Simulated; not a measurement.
`CC1BN1` + H₂ → `B1CN1` + CH₄ at 700 K and 1 bar (hydrogenolysis of a C–C bond).

Program: an electronic-structure code. Geometries: PBE0-D4/def2-TZVP. ΔE: electronic, gas phase. CCSD(T)/CBS adds triple-zeta CCSD(T) − MP2 to the extrapolated MP2 energy (def2 sets, frozen cores). This one scheme is used for every species.

| species | CCSD(T)/CBS energy (Eh) | H − E (kJ/mol) | S (J/(mol·K)) |
| --- | --- | --- | --- |
| `CC1BN1` | -159.18282 | 276.7 | 381.5 |
| H₂ | -1.17544 | 46.8 | 155.3 |
| `B1CN1` | -119.91915 | 185.9 | 321.1 |
| CH₄ | -40.46206 | 145.9 | 224.0 |

H − E and S are ideal-gas, rigid-rotor, harmonic terms from PBE0-D4/def2-TZVP, for one conformer and one mirror image of each species. For small species the MP2-based limit differs from directly extrapolated CCSD(T) by up to some mEh (0.8 for H₂); such offsets cancel only in part. 1 Eh = 2625.50 kJ/mol, R = 8.31446 J/(mol·K).

**Question.** By hand: ΔE, ΔH, ΔS and ΔG.

**Answer.** ΔE = (-119.91915) + (-40.46206) − (-159.18282) − (-1.17544) = -0.02295 Eh = -60.3 kJ/mol. Δ(H − E) = 185.9 + 145.9 − 276.7 − 46.8 = 8.3, so ΔH = -52.0 kJ/mol. ΔS = 321.1 + 224.0 − 381.5 − 155.3 = 8.3 J/(mol·K). ΔG = -52.0 − 700 × (8.3)/1000 = -57.8 kJ/mol.

**Question.** By hand: the equilibrium constant, and the temperature at which ΔG would vanish if ΔH and ΔS stayed fixed.

**Answer.** log₁₀ K = −ΔG/(RT ln 10) = 4.3. ΔH and −TΔS have one sign here, so there is no such temperature.

The number of gas molecules stays the same, so ΔS is small and ΔH decides. A doubt of 5 kJ/mol in ΔE shifts log₁₀ K by 0.4 here. Other conformers and mirror images would add mixing entropy, several J/(mol·K) or more a flexible species. These are equilibria of isolated gas molecules and say nothing of rates. Largest T1 diagnostic: 0.013 (customary marks: 0.02 for closed shells, 0.045 for open ones).

ΔS is within the doubt of such terms, so its sign, and with it that verdict, could turn.

Wall-clock times of runs on species here (2 to 10 atoms): PBE0-D4/def2-TZVP relaxation (4 runs), 0.15 to 19 s each; PBE0-D4/def2-TZVP vibrational analysis (4 runs), 0.15 s to 2.2 min each. They ran on 2 threads of Arm Neoverse V1 or Intel Xeon Platinum 8581C (where recorded). Some hosts were shared, so the times are rough. The program was a development build.
